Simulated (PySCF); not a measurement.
Gas-phase reaction: SnH2 + 2 H + C4H8 (1-butene) ⇌ Sn(CH3)4

Computed with PySCF (xtb for GFN2) and rigid-rotor harmonic-oscillator thermochemistry at 1 bar. † marks an energy on the PBE0/def2-TZVP geometry and frequencies; other levels use their own. MP2 and CCSD(T) freeze the core. Open shells (unrestricted): H (multiplicity 2); the rest are closed-shell singlets. GFN2 has no spin-polarisation term. B3LYP is the form with VWN-RPA correlation. Sn: scalar-relativistic def2 core potential, no spin-orbit coupling. SnH2: computed as isolated molecules; such fragments, hydroxides, amides, oligomers or adducts are transient or little studied in the gas. MP2 isn't extrapolated to the basis-set limit. CCSD(T) isn't extrapolated to the basis-set limit.

```csv
level,"ΔH°(298 K), kJ"
B3LYP/def2-TZVP†,-647
CCSD(T)/def2-SVP†,-623
GFN2-xTB,(withheld)
M06-2X/def2-TZVP†,-693
MP2/def2-SVP†,(withheld)
```

Task: What belongs in the gaps?

Result: 
- GFN2-xTB, ΔH°(298 K), kJ: -447
- MP2/def2-SVP†, ΔH°(298 K), kJ: -635
